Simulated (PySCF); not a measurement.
CH₅AlCl₂O, neutral, multiplicity 1. Atoms are numbered in the order given.

```xyz
10

Al     0.0806    -0.3701     0.0000
Cl     0.4314     0.7466    -1.7925
Cl     0.4314     0.7466     1.7925
C      0.3609    -2.2844     0.0000
H     -0.0775    -2.7610    -0.8925
H     -0.0775    -2.7610     0.8925
H      1.4386    -2.5198     0.0000
O     -1.8784     0.0080     0.0000
H     -2.0675     0.5558     0.7810
H     -2.0675     0.5558    -0.7810
```
Charge 0, spin multiplicity 1.

Geometry: ωB97X-D3(BJ)/def2-SVP. The structure was generated by enumeration; whether it is a known compound was not checked.

All values below come from B3LYP/def2-TZVP (PySCF).

ESP charges are fitted to the potential on shells at 1.4 to 2.0 van der Waals radii. Atomic charges (e):

```
atom  meta-Löwdin  ESP fit
----  -----------  -------
Al1          0.87     0.66
Cl2         -0.40    -0.35
Cl3         -0.40    -0.35
C4          -0.66    -0.42
H5           0.12     0.08
H6           0.12     0.08
H7           0.13     0.09
O8          -0.56    -0.55
H9           0.38     0.38
H10          0.38     0.38
```
